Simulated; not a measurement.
Results of a calculation; reference values are marked as such.
Removal energies from the livermorium ion Lv7+, [Rn] 5f14 6d9, by Delta-SCF beside the eigenvalue of the level emptied. Code: a radial shooting solver on a logarithmic mesh with Libxc functionals. Model: scalar-relativistic Kohn-Sham, BLYP, spin-polarised, spherical densities, finite nucleus; Fermi nuclear charge, rms radius of each element as measured or else 0.836 A^(1/3) + 0.57 fm. Open shells are filled with parallel spins first.

| removed from | final configuration | Delta-SCF (eV) | -eigenvalue (eV) |
|---|---|---|---|
| 6d | [Rn] 5f14 6d8 | 113.32 | 105.42 |
| 6p | [Hg] 5f14 6p5 6d9 | 185.54 | 176.30 |
| 5f | [Rn] 5f13 6d9 | 222.67 | 209.53 |
| 6s | [Xe] 4f14 5d10 5f14 6s1 6p6 6d9 | 284.70 | 274.13 |

Timing: 5 timed runs behind this needed 0.35 to 0.36 s of wall time each (median 0.35 s), on one thread (processor not recorded).
